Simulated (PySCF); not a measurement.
An unknown gives this computed stick spectrum. The calculation used PySCF, TDDFT CAM-B3LYP/def2-SVPD, vertical, gas phase, core orbitals frozen in the response. Geometries: PBE0-D3(BJ)/def2-SVP, one conformer each. The highest level found (11.68 eV, f 0.154 so far) is left out, since the window may have cut off a degenerate partner.

```tsv
state	E (eV)	λ (nm)	f
S1	9.63	128.7	0.167
S2	10.85	114.3	0.055
S3	10.85	114.2	0.055
S4	11.01	112.6	0.0001
S5	11.02	112.5	0.0002
S6	11.03	112.5	0.0000
S7	11.23	110.4	0.012
S8	11.65	106.4	0.0082
S9	11.66	106.4	0.0077
```

**Question.** Which structure fits?
A. `C[Si](F)(F)F`
B. `[H][Si]([H])(CC)CC`
C. `C=C(F)C(C)=O`

**Answer.** A. Its S1, at 9.63 eV, is the highest among the candidates; the nearest of the others has S1 at 7.72 eV. S1 is HOMO→LUMO (96%). Löwdin shares by element: HOMO carbon 40%, silicon 18%, fluorine 18% or more (atoms not listed hold the other 23%); LUMO silicon 43%, carbon 20%, hydrogen 14% or more (atoms not listed hold the other 23%). At the same level the other candidates give, for their lowest levels:
- `C=C(F)C(C)=O`: 3.96 eV (f 0.000); 5.74 eV (f 0.230); 7.60 eV (f 0.014); 7.63 eV (f 0.028); 7.74 eV (f 0.000); T1 3.43 eV; HOMO -9.33, LUMO -0.82 eV
- `[H][Si]([H])(CC)CC`: 7.72 eV (f 0.009); 7.92 eV (f 0.011); 8.26 eV (f 0.002); 8.31 eV (f 0.002); 8.58 eV (f 0.046); T1 7.53 eV; HOMO -9.44, LUMO 1.31 eV

Orbitals of the list HOMO-3 to LUMO+2 that lie within 0.01 eV of each other are written together with a slash and their weights summed (≥ marks a lower bound); for degenerate orbitals outside that list single weights are arbitrary.
Triplets come from the Tamm–Dancoff approximation.

Time and hardware: 3 timed runs behind this (TDDFT CAM-B3LYP/def2-SVPD; inputs of 8 to 17 atoms) took 17 s to 1.7 min of wall time each, on one thread of Arm Neoverse V1 (where recorded). Some hosts were shared with other jobs, which can slow a run.
